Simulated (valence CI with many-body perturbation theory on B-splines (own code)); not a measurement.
Values are calculated unless marked as measured or tabulated.
Mt⁷⁸⁺: what the settings do

Level of theory: valence CI with perturbative core correlation (CI+MBPT): three valence electrons over a frozen Dirac-Fock core [Ar] 3d10, a basis of 6 s, 6 p, 5 d, 3 f, 1 g functions for each j, with the one-electron correlation potential Σ1 (screened to all orders), the two-electron term Σ2, the three-electron term Σ3, Breit, model QED; selected single and double excitations, second order for the rest, scaled by the run's own slope (own B-spline code, finite nucleus).

The last digits are not significant, and no measured levels were compared; by estimate large intervals hold to a few tenths of a per cent, small ones and those within an open d or f shell to about a per cent.

The reference run has the lowest level (4s^2 4p1/2) J=1/2 and an ionisation energy of 7149.54 eV. Its largest variational space holds 2803 state functions.

Levels are named by their leading jj configuration (3d3/2^4 stands for four electrons in 3d with j = 3/2), which in mixed levels can hold well under half, so a name can repeat and another be missing. Letters in brackets count levels of one name in rising energy.

Changed runs:
A. core polarisation of operators on → off; highest l in the core sums 6 → 4
B. hole-hole ladder in Σ2 on → off
C. box radius (bohr) 1.4507 → 1.06
D. size limit of the variational space 10000 → 300; second order for the rest on → off (bad on purpose)

Excitation energies of the reference run in cm⁻¹, and shifts in cm⁻¹:

| Level | Reference | A | B | C | D |
| --- | --- | --- | --- | --- | --- |
| (4s 4p1/2^2) J=1/2 | 1630650 | -67 | +34 | +0.6 | +15 |
| (4s^2 4p3/2) J=3/2 | 6620420 | +146 | -66 | +1.5 | +524 |
| (4s 4p1/2 4p3/2) J=3/2 [a] | 8043650 | +82 | -171 | +2.1 | +270 |
| (4s 4p1/2 4p3/2) J=5/2 | 8169890 | +79 | -106 | +1.9 | +568 |
| (4s 4p1/2 4p3/2) J=3/2 [b] | 8323160 | +71 | -55 | +2.0 | +648 |
| (4s 4p1/2 4p3/2) J=1/2 | 8348310 | +78 | -31 | +2.1 | +119 |
| (4s^2 4d3/2) J=3/2 | 9010670 | -70 | -33 | +3.2 | +401 |
| (4p1/2^2 4p3/2) J=3/2 | 9945990 | +3.5 | +13 | +2.5 | +502 |
| (4s^2 4d5/2) J=5/2 | 10204300 | -11 | -69 | +3.6 | +304 |
| (4s 4p1/2 4d3/2) J=3/2 [a] | 10310500 | -137 | -183 | +4.1 | +211 |
| (4s 4p1/2 4d3/2) J=5/2 | 10434300 | -146 | -122 | +4.0 | +449 |
| (4s 4p1/2 4d3/2) J=1/2 | 10616000 | -159 | -57 | +4.0 | +76 |
| Ionisation energy (eV) | 7149.54 | +0.09 | -0.029 | +0.00074 | -0.039 |

Timing: 5 timed runs behind this needed 27 to 36 s of wall time each (median 34 s), on one thread of Arm Neoverse N1. The hosts were shared with other jobs.
